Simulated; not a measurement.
Species: GeH4S, charge 0, singlet. GeH4S (SMILES [SH][GeH3]).
B3LYP-D3(BJ)/def2-TZVP minimum from the program:
```xyz
6

Ge    -0.6672     0.2139     0.1016
S      1.4204    -0.5268    -0.2555
H     -0.8834     1.5662    -0.5974
H     -1.5732    -0.8624    -0.5095
H     -0.9350     0.3570     1.6089
H      2.0157     0.5237     0.3342
```

Total energies in hartree. Open shells are spin-unrestricted; no spin-orbit coupling. Cores are frozen in correlated methods (noble-gas shells, and filled d and f shells in the p block). No relativity. Where a partner has so few electrons that a lower coupled-cluster level is exact, that level stands in.

```csv
species,HF/def2-TZVPP,CCSD(T)/def2-TZVPP,HF/def2-QZVPP,CCSD(T)/def2-QZVPP,CCSDT(Q)/def2-TZVPP
1: GeH4S (SMILES [SH][GeH3]),-2475.25658,-2475.61719,-2475.31045,-2475.69344,-2475.61895
2: Ge (triplet),-2075.32100,-2075.38759,-2075.36298,-2075.43218,-2075.38813
3: S (triplet),-397.50200,-397.64674,-397.51300,-397.66869,-397.64766
4: H (doublet),-0.49981,-0.49981,-0.49998,-0.49998,-0.49981
```

Question: Work out the atomisation energy (electronic, to ground-state atoms) in kcal/mol: take Hartree-Fock from def2-QZVPP, extrapolate the CCSD(T) correlation energy as X^-3 (X = 3, 4), and add CCSDT(Q) - CCSD(T) in def2-TZVPP. 1 hartree = 627.51 kcal/mol.

Answer: 
Species 1: correlation (64·(-0.38299) - 27·(-0.36061))/37 = -0.39932; step -0.00176; E1 = -2475.31045 + (-0.39932) + (-0.00176) = -2475.71153
Species 2: correlation (64·(-0.06920) - 27·(-0.06659))/37 = -0.07110; step -0.00054; E2 = -2075.36298 + (-0.07110) + (-0.00054) = -2075.43462
Species 3: correlation (64·(-0.15569) - 27·(-0.14474))/37 = -0.16368; step -0.00092; E3 = -397.51300 + (-0.16368) + (-0.00092) = -397.67760
Species 4: correlation (64·(0.00000) - 27·(0.00000))/37 = 0.00000; step +0.00000; E4 = -0.49998 + (0.00000) + (+0.00000) = -0.49998
-1·E1 +1·E2 +1·E3 +4·E4 = 0.59939 hartree = 376.1 kcal/mol.
